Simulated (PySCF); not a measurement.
Core binding energy against partial charge

Species: Ti(OEt)2(OMe)2, C₆H₁₆O₄Ti (singlet state).
Bonds: Ti1–O2, Ti1–O10, Ti1–O18, Ti1–O23, O2–C3, C3–C4, O10–C11, C11–C12, O18–C19, O23–C24. Hydrogens: H5, H6 on C3; H7, H8, H9 on C4; H13, H14 on C11; H15, H16, H17 on C12; H20, H21, H22 on C19; H25, H26, H27 on C24.

Binding energies: delta-SCF UKS SCAN, pcX-2 on the ionised atom (unc-x2c-TZVPall on a metal), pcseg-1 elsewhere, spin-free X2C in PySCF. Charges: PBE0/pcSseg-1 (pcSseg-2 on Ti) ground-state density, for the ionised atom.

```tsv
atom	environment	C 1s (eV)	Mulliken (e)	IAO (e)	Hirshfeld (e)	ESP (e)
C4	carbon bonded to C and 3 H	290.52	-0.337	-0.418	-0.119	-0.300
C19	carbon bonded to O and 3 H	291.76	+0.002	-0.180	-0.031	-0.064
C3	carbon bonded to C, O and 2 H	291.97	+0.073	-0.025	+0.017	+0.267
```

Q: Give the correlation coefficient and slope of binding energy on charge for each scheme.

A: Mulliken: r = 1.00, slope 3.6 eV per e; Hirshfeld: r = 0.98, slope 11.1 eV per e; IAO: r = 0.96, slope 3.8 eV per e; ESP: r = 0.88, slope 2.4 eV per e. On 3 points no scheme stands out.

Q: The point-charge model writes a binding energy as kq + V + constant, with V the potential of the other atoms' charges at the site. What does it give with the Hirshfeld charges?

A: V = Σ 14.40 eV Å × q/r over all other atoms: +1.56 eV at C4, -0.16 eV at C19, -0.88 eV at C3. Fitting binding energy − V to q gives k = 29.4 eV per e and leaves an rms residual of 0.21 eV, against 0.14 eV for the fit on q alone. The model has no term for differences in relaxation between sites.

Geometry: PBE0-D3(BJ)/def2-SVP; no solvent, vibrations or thermal averaging. Metal 2p energies of this one-determinant scheme are less reliable than its 1s energies.

Time and hardware: of two timed runs behind this (inputs of 27 atoms), the shorter took 77 s of wall time and the longer 2.2 min, on 2 threads of Intel Xeon 6975P-C. Of these: PBE0/pcSseg-1 Ti:pcSseg-2 NMR shielding, 77 s. The hosts were shared with other jobs.
